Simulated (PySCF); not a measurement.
Ranking problems on computed properties.

Each SMILES stands for a single optimised conformer of the isolated species, non-relativistic unless stated. Electronic properties by PySCF.

Dipoles, sizes and rotational constants follow the conformer. The torsions of the flexible species, by atom-mapped SMILES:
- `[CH3:1][S:2][c:3]1[cH:4][cH:5][cH:6][cH:7][c:8]1[F:9]`: C1–S2–C3–C4 -1°
- `[CH2:1]=[CH:2][S:3][SiH2:4][C:5]([F:6])([F:7])[F:8]`: C1–C2–S3–Si4 180°, C2–S3–Si4–C5 180°, S3–Si4–C5–F6 180°
- `[CH3:1][C@H:2]([CH2:3][F:4])[CH2:5][SiH:6]([F:7])[F:8]`: C1–C2–C3–F4 173°, C1–C2–C5–Si6 -172°, C2–C5–Si6–F7 51°
- `[CH3:1][C@@H:2]([CH2:3][F:4])[C:5]([F:6])([F:7])[SiH3:8]`: C1–C2–C3–F4 60°, C1–C2–C5–F6 169°

Problem. Rank by dipole moment, highest first (CAM-B3LYP/def2-SVPD at GFN2-xTB geometries).
A. `CSC1=CC=CC=C1F`
B. `C=CS[SiH2]C(F)(F)F`
C. `C#CC1=PC=C([SiH3])S1`
D. `C[C@H](CF)C[SiH](F)F`

Solution. D (4.04 D), B (3.46 D), A (2.82 D), C (1.31 D).

Problem. By how much do the two ends of that ranking differ?

Solution. By 2.73 D, between `C[C@H](CF)C[SiH](F)F` and `C#Cc1pcc([SiH3])s1`.

Problem. Rank by static isotropic polarisability, lowest first (CAM-B3LYP/def2-SVPD at GFN2-xTB geometries).
A. `C=CS[SiH2]C(F)(F)F`
B. `CSc1ccccc1F`
C. `C[C@H](CF)C[SiH](F)F`
D. `C#CC1=PC=C([SiH3])S1`

Solution. C (71.9 au), A (87.8 au), B (102.5 au), D (132.4 au).

Problem. Rank by HOMO–LUMO gap, highest first (CAM-B3LYP/def2-SVPD at GFN2-xTB geometries).
A. `CSC1=CC=CC=C1F`
B. `C=CS[SiH2]C(F)(F)F`
C. `C#Cc1pcc([SiH3])s1`
D. `C[C@H](CF)C[SiH](F)F`

Solution. D (11.48 eV), B (8.68 eV), A (7.96 eV), C (6.67 eV).

Problem. Rank by smallest rotational constant, lowest first (GFN2-xTB).
A. `CSc1ccccc1F`
B. `C[C@H](CF)C[SiH](F)F`
C. `C#CC1=PC=C([SiH3])S1`
D. `C(F)([C@H](CF)C)(F)[SiH3]`

Solution. C (0.613 GHz), A (0.780 GHz), B (0.859 GHz), D (1.237 GHz).

Problem. By how much do the two ends of that ranking differ?

Solution. By 0.624 GHz, between `C[C@@H](CF)C(F)(F)[SiH3]` and `C#Cc1pcc([SiH3])s1`.

Problem. Rank by electronic spatial extent ⟨r²⟩ about the centre of nuclear charge, highest first (CAM-B3LYP/def2-SVPD at GFN2-xTB geometries).
A. `C[C@H](CF)C[SiH](F)F`
B. `CSc1ccccc1F`
C. `C#Cc1pcc([SiH3])s1`
D. `C=CS[SiH2]C(F)(F)F`

Solution. D (1778 bohr²), C (1754 bohr²), B (1415 bohr²), A (1368 bohr²).

Problem. Give the two extremes of that set in Å².

Solution. `C[C@H](CF)C[SiH](F)F`: 383 Å²; `C=CS[SiH2]C(F)(F)F`: 498 Å².

Problem. Rank by lowest singlet excitation, lowest first (TDDFT CAM-B3LYP/def2-SVPD at GFN2-xTB geometries).
A. `CSC1=CC=CC=C1F`
B. `C#Cc1pcc([SiH3])s1`
C. `C[C@H](CF)C[SiH](F)F`
D. `FC(F)([SiH2]SC=C)F`

Solution. B (4.13 eV), A (5.00 eV), D (5.24 eV), C (8.44 eV).

Problem. Give the two extremes of that set as wavelengths.

Solution. `C#Cc1pcc([SiH3])s1`: 300 nm; `C[C@H](CF)C[SiH](F)F`: 147 nm.

Cost: 5 timed runs behind this (inputs of 13 to 17 atoms) took 42 s to 2.2 min of wall time each (median 91 s), on one thread of Arm Neoverse N1 or Intel Xeon at 2.7 GHz (where recorded). Some hosts were shared with other jobs.
